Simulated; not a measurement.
Values are calculated unless marked as measured or tabulated.
Problem. U LXXVIII, configuration [Ne] 3s2 3p3 (the NIST ground configuration). Code: a radial shooting solver on a logarithmic mesh with Libxc functionals. Model: Dirac Kohn-Sham, relativistic LDA (MacDonald-Vosko exchange, VWN5 correlation), spin-unpolarised, spherical densities, finite nucleus; open shells fill j = l - 1/2 first; Fermi nuclear charge, rms radius 5.8571 fm. Some entries of the table are withheld. Estimate them.

orbital,occ.,eigenvalue (eV),<r^2> (bohr^2),r(max) (bohr)
1s1/2,2,-121934.7,0.0002646,0.008180
2s1/2,2,(1),(2),0.04859
2p1/2,2,(3),0.002620,0.03463
2p3/2,4,(4),0.003725,0.04338
3s1/2,2,-11401.73,0.02194,0.1319
3p1/2,2,-11164.29,0.01933,0.1213
3p3/2,1,-10117.80,0.02384,0.1366

Solution. 
(1) 2s1/2 eigenvalue (eV): -28363.59
(2) 2s1/2 <r^2> (bohr^2): 0.003815
(3) 2p1/2 eigenvalue (eV): -27716.61
(4) 2p3/2 eigenvalue (eV): -23868.96

Timing: the calculation behind this took 0.06 s of wall time on one thread (processor not recorded).
